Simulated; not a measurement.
This geometry of CH₅B₂F (9 atoms, charge 0, multiplicity 1) is a first-order saddle point.

All numbers below come from RKS PBE0/def2-SVP.

```xyz
9
Properties=species:S:1:pos:R:3
B -0.176 1.395 -0.857
B 0.567 -0.024 -0.161
C -0.179 -1.074 0.724
F 1.872 -0.206 -0.384
H -1.355 1.632 -0.713
H 0.463 2.190 -1.509
H -1.129 -1.383 0.255
H -0.481 -0.569 1.662
H 0.417 -1.961 0.982
```

Q: Which two structures does it join? (They come from a converged band through this point; their orientation in space is the band's.)

A: No bond is made or broken. The dihedral H5–B1–B2–F4 goes from 91 to -93°. The two ends are copies of one structure, up to a mirror image or an exchange of like atoms.

Image 0:

```xyz
9
Properties=species:S:1:pos:R:3
B -0.172 1.291 -0.973
B 0.564 -0.008 -0.179
C -0.204 -0.958 0.808
F 1.867 -0.263 -0.365
H -0.703 1.163 -2.055
H -0.262 2.390 -0.469
H -1.293 -0.809 0.851
H 0.200 -0.795 1.824
H 0.002 -2.012 0.558
```

Image 6:

```xyz
9
Properties=species:S:1:pos:R:3
B -0.172 1.291 -0.973
B 0.564 -0.008 -0.179
C -0.204 -0.958 0.808
F 1.867 -0.262 -0.366
H -0.260 2.390 -0.470
H -0.704 1.163 -2.054
H -1.292 -0.807 0.851
H 0.200 -0.795 1.824
H 0.001 -2.013 0.559
```

Q: How far does it lie above each of them?

A: 0.255 eV above the first and 0.255 eV above the second. This is the barrier of this one path; another mechanism may lie lower.

The run took 3.5 min on 1 thread of Arm Neoverse V2 (shared host), peak memory 0.15 GiB.
